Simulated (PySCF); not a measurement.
**C2H9FSi2**

The system: C2H9FSi2, a small molecule; neutral, singlet. The structure, one conformer, was relaxed in the gas phase by PBE0-D3(BJ)/def2-SVP. No frequency run checks that it is a minimum.

SMILES: C[SiH](F)C[SiH3]

Coordinates in Å:
```
Si1    -0.922   -0.385    0.771
C2     -1.731    0.982   -0.200
C3      0.577   -1.076   -0.098
Si4     1.987    0.139   -0.379
F5     -2.013   -1.589    0.948
H6     -0.558    0.064    2.147
H7     -2.664    1.308    0.284
H8     -1.974    0.646   -1.221
H9     -1.064    1.855   -0.279
H10     0.963   -1.927    0.489
H11     0.264   -1.479   -1.078
H12     1.554    1.234   -1.301
H13     2.408    0.761    0.914
H14     3.171   -0.546   -0.983
```

Shieldings: GIAO PBE0/pcSseg-1. Shifts are against computed references at the same level: C TMS (σ 184.4 ppm), H TMS (σ 31.27 ppm), Si TMS (σ 352.0 ppm). Core levels by delta-SCF with SCAN, pcX-2 on the ionised atom and pcseg-1 elsewhere, spin-free X2C (2p3/2 is the spin-free 2p value less a third of a first-order spin-orbit splitting); from the vacuum level, for chosen atoms.

(1) Give the shieldings and core levels atom by atom.

(2) Which of Si1, Si4 holds its core electrons tightest, and by how much against the loosest?

(3) By CAM-B3LYP/def2-SVPD (TDDFT singlets, Tamm-Dancoff triplets, ionisation by delta-SCF), where does absorption start, and what does vertical ionisation take?

Answers

(1) 
| atoms | bonded to | σ (ppm) | δ (ppm) | core level (eV) |
| --- | --- | --- | --- | --- |
| Si1 | 2 C + 1 F + 1 H | 325.6 | 26.4 | 2p3/2 107.47 |
| C2 | 1 Si + 3 H | 185.0 | -0.6 | 1s 290.45 |
| C3 | 2 Si + 2 H | 189.8 | -5.4 | 1s 290.09 |
| Si4 | 1 C + 3 H | 425.2 | -73.2 | 2p3/2 106.88 |
| F5 | 1 Si | 362.0 | - | 1s 691.85 |
| H6 | 1 Si | 26.16 | 5.11 | - |
| H7 H8 H9 | 1 C | 30.96 | 0.30 | - |
| H10 | 1 C | 31.02 | 0.25 | - |
| H11 | 1 C | 31.17 | 0.10 | - |
| H12 H13 H14 | 1 Si | 27.39 | 3.87 | - |

Values are those of this one static structure, with the three H of a rotating XH3 group averaged; atoms that internal rotation interchanges would show their mean in an NMR spectrum.

(2) Si1 (bonded to 2 C + 1 F + 1 H), by 0.59 eV over Si4 (bonded to 1 C + 3 H).

(3) The lowest singlet lies at 8.16 eV (f 0.008), the strongest of the first 6 at 8.20 eV (f 0.040), the lowest triplet at 7.70 eV; vertical ionisation takes 10.93 eV.

The 3 runs behind this took 3.7 min in all, one thread each of Arm Neoverse V2 on a shared host, launched as `OMP_NUM_THREADS=1 python cluster_run.py task.json out`.
